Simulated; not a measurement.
Two structures of CH$_{5}$AlF$_{2}$O, singlet, reached by relaxing down either side of one saddle point (PBE0-D4/def2-TZVP). Energies are electronic, without zero-point energy. Basis: def2-TZVPP and def2-QZVPP; cores frozen in the correlated methods. Extrapolation: Hartree–Fock as exp(−7.88 √X), correlation as X^−2.97. First:

```
10
angstrom
Al -1.5420 -0.0786 -0.1646
H -2.5046 -0.9060 0.7667
F -1.2864 -0.6598 -1.7050
F -1.4675 1.5783 -0.0374
H 0.4467 -1.3815 0.5958
O 0.2224 -0.4454 0.5696
C 1.3404 0.3246 0.0780
H 1.0186 1.3623 0.0973
H 2.1910 0.1790 0.7426
H 1.5813 0.0272 -0.9429
```

Second:

```
10
angstrom
Al -1.1830 0.3827 -0.2412
H -1.8425 -1.5067 0.7065
F -1.4609 -0.3715 -1.6743
F -2.4426 1.1315 0.4916
H -1.1867 -1.3739 1.0594
O 0.3627 0.6252 0.3368
C 1.6641 0.3344 -0.0887
H 2.2302 1.2620 -0.2161
H 2.1759 -0.2723 0.6650
H 1.6829 -0.2114 -1.0388
```

Task: Which bonds change from the first to the second?

Result: AlHF₂ ([F][AlH][F]) + CH₄O ([CH3][OH]) → CH₃AlF₂O ([CH3][O][Al]([F])[F]) + H₂; bonds formed: H2–H5; dative contacts that become bonds: Al1–O6; bonds broken: Al1–H2, H5–O6.

Task: Give the saddle point's structure and its height above each. (An estimate is asked for; the value comes from the calculation.)

Result: By the calculation: 97.9 kJ/mol above the first and 93.0 kJ/mol above the second (CCSD(T) at an estimated basis limit (MP2 extrapolated from triple and quadruple zeta, plus CCSD(T) − MP2 in triple zeta)).
| atom | x (Å) | y (Å) | z (Å) |
| --- | --- | --- | --- |
| Al1 | -1.4358 | 0.2027 | -0.2019 |
| H2 | -1.4095 | -1.3025 | 0.6904 |
| F3 | -1.3949 | -0.0595 | -1.8253 |
| F4 | -2.5139 | 1.2696 | 0.4207 |
| H5 | -0.4555 | -0.8868 | 0.7963 |
| O6 | 0.1927 | 0.1572 | 0.5549 |
| C7 | 1.4977 | 0.1492 | -0.0043 |
| H8 | 1.7662 | 1.1664 | -0.2934 |
| H9 | 2.2048 | -0.2011 | 0.7486 |
| H10 | 1.5484 | -0.4952 | -0.8860 |

T1 diagnostic: at most 0.013.

The step is the kind of ligand exchange by which a precursor binds to a hydroxyl group, or is hydrolysed, in atomic layer deposition of oxides.

Labels in which every atom is bracketed show which atoms are joined, not bond orders.

For scale, one of the runs: CCSD(T)/def2-TZVPP, 236 basis functions, launched by `dft run in.yaml --threads 4 --pin off --events-out ev --progress --plain --max-ram 9574MiB`. Hardware: 4 CPU threads of an Arm Neoverse N1, shared host. Wall time 3.5 min; peak host memory 4.6 GiB.
